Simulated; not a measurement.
A geometry optimisation was started from the structure below. H5O2Si2 (charge -1), drawn as O[SiH2]O[SiH2-].

```xyz
9

O      0.5123     0.1362    -1.2428
Si    -0.6705    -0.1389    -0.0242
O     -2.1877    -0.4368    -0.7682
Si     1.9890     0.4235    -0.4086
H     -0.2992    -1.3100     0.7871
H     -0.7890     1.0448     0.8432
H     -2.8107    -0.5844    -0.0128
H      1.8809     1.6203     0.4414
H      2.3749    -0.7547     0.3848
```
Charge -1, spin multiplicity 1.

Calculation: PBE0/def2-TZVPD, restricted.

After 10 energy evaluations the energy has fallen by 21.5 kcal/mol and the intended bonds are there. The end point (Cs): saddle of order 2, 127i, 50i cm⁻¹. The lowest imaginary mode moves mainly H7. The symmetry of the start probably held the run here.
Pushed off the saddle, the structure relaxes by a further 2.51 kcal/mol and now the bonds are those of the previous point (now against before: another conformation, H–O–Si–O torsions 19° against 180°). The end point (C1): minimum.

Final geometry:
```xyz
9

O      0.2620     0.0404    -0.9452
Si    -0.7551     0.0022     0.2956
O     -2.2562    -0.4844    -0.2637
Si     1.9973     0.4084    -0.7942
H     -0.3344    -0.9574     1.3617
H     -1.0086     1.3261     0.9370
H     -2.1750    -0.9233    -1.1130
H      1.8940     1.2687     0.4993
H      2.4110    -0.8472     0.0176
```

Another start of this set ends 18.0 kcal/mol lower at this level ([O-][SiH2]O[SiH3]; Cs). Bonds are judged by distance (1.2 times the sum of covalent radii, 1.32 for bridging hydrogen, 1.5 where pieces are held stiffly; atoms across a flat four-ring of two O, N, S or halogen bridges, and doubly bridged s-block atoms, are not joined).
